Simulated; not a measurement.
`[SiH3][CH2][ZnH]` + H–F → `[F][ZnH]` + `C[SiH3]` at 700 K and 1 bar (ligand exchange at a Zn–C bond).

Calculated with an electronic-structure code (gas phase, PBE0-D4/def2-TZVP geometries, no zero-point term in ΔE). CCSD(T)/CBS adds triple-zeta CCSD(T) − MP2 to the extrapolated MP2 energy (def2 sets, frozen cores). This one scheme is used for every species. Scalar relativity is left out up to krypton.

```
           species  CCSD(T)/CBS energy (Eh)  H − E (kJ/mol)  S (J/(mol·K))
`[SiH3][CH2][ZnH]`              -2109.10255           216.9          421.4
               H–F               -100.39570            45.2          198.5
        `[F][ZnH]`              -1878.79355            52.0          275.4
         `C[SiH3]`               -330.73916           210.8          332.0
```

H − E and S are ideal-gas, rigid-rotor, harmonic terms from PBE0-D4/def2-TZVP. 1 Eh = 2625.50 kJ/mol, R = 8.31446 J/(mol·K).

Q: By hand: ΔE, ΔH, ΔS and ΔG.

A: ΔE = (-1878.79355) + (-330.73916) − (-2109.10255) − (-100.39570) = -0.03446 Eh = -90.5 kJ/mol. Δ(H − E) = 52.0 + 210.8 − 216.9 − 45.2 = 0.7, so ΔH = -89.8 kJ/mol. ΔS = 275.4 + 332.0 − 421.4 − 198.5 = -12.5 J/(mol·K). ΔG = -89.8 − 700 × (-12.5)/1000 = -81.0 kJ/mol.

Q: By hand: the equilibrium constant, and the temperature at which ΔG would vanish if ΔH and ΔS stayed fixed.

A: log₁₀ K = −ΔG/(RT ln 10) = 6.0. ΔG = 0 at ΔH/ΔS = 7184 K, far beyond where these terms or the molecules hold.

The number of gas molecules stays the same, so ΔS is small and ΔH decides. A doubt of 5 kJ/mol in ΔE shifts log₁₀ K by 0.4 here. These are equilibria of isolated gas molecules and say nothing of rates. Largest T1 diagnostic: 0.018 (customary marks: 0.02 for closed shells, 0.045 for open ones).

Wall-clock times of runs on species here (2 to 9 atoms): PBE0-D4/def2-TZVP relaxation (4 runs), 0.76 to 11 s each; PBE0-D4/def2-TZVP vibrational analysis (4 runs), 1.2 to 62 s each. They ran on 2 to 4 threads of various AMD EPYC, Arm Neoverse and Intel Xeon processors (where recorded). Some hosts were shared, and the program was a development build.
